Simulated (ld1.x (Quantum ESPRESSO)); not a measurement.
## Si PAW: all-electron and pseudo phase curves

```json
{"Element": "silicon", "Generator": "ld1.x (Quantum ESPRESSO) 7.5", "Type": "PAW", "Functional": "PBE", "Relativity": "scalar-relativistic", "Frozen core": "[Ne]", "Valence charge": "4", "Reference configuration": "3s2 3p2", "Partial waves": "3s (bound): rcut 1.35, rcutus 1.60 bohr; 3s channel at -0.3 Ry: rcut 1.35, rcutus 1.60 bohr; 3p (bound): rcut 1.70, rcutus 1.95 bohr; 3p channel at 0.25 Ry: rcut 1.70, rcutus 1.95 bohr", "Local potential": "all-electron potential smoothed inside 1.20 bohr (lloc = -1)", "Core correction": "a·sin(br)/r model core, default radius (core density twice the valence density)", "Augmentation charge": "PSQ, inside the norm-conserving radii"}
```

The phase is arctan(r·u′/u) with u = r·R(r), unwrapped; energies in Ry, scanned from -3 to 5 Ry. A pole is an energy at which the radial function vanishes at the test radius. The pseudo phase is shifted by a multiple of π to meet the all-electron one at the reference energy, and phase errors are pseudo minus all-electron; the curves can meet again beyond the range given. Levels narrower than the energy grid can be missing from the lists of poles. Where the grid stepped over a known ghost or core level, its pole and its step of π were put in at the level’s energy.

| channel | radius (bohr) | reference energy (Ry) | poles, all-electron | poles, pseudo | unbroken range about the reference energy with phases within 0.05 rad | phase error 1 Ry above the reference energy (rad) |
| --- | --- | --- | --- | --- | --- | --- |
| s | 2.15 | -0.79 | 1.35 | -1.00, 1.35 | above -1.0 | +0.000 |
| p | 2.15 | -0.30 | 2.30 | 2.29 | below 5.0 | -0.000 |

Note: ghost state, extra bound levels that the all-electron valence spectrum of the same l lacks: s at -13.6 eV. A true bound ghost makes a file unfit for plane-wave use.

Phases in the s channel:

```csv
E (Ry),all-electron,pseudo
-3.00,1.188,4.329
-2.52,1.111,4.253
-2.04,0.977,4.119
-1.56,0.692,3.833
-1.08,-0.003,3.139
-0.60,-0.850,-0.850
-0.12,-1.235,-1.235
0.36,-1.407,-1.407
0.84,-1.503,-1.503
1.32,-1.567,-1.567
1.80,-1.617,-1.616
2.28,-1.660,-1.659
2.76,-1.701,-1.700
3.24,-1.746,-1.743
3.72,-1.798,-1.793
4.20,-1.866,-1.857
4.68,-1.967,-1.949
```

The run behind this took 1 s on one thread (processor not recorded).
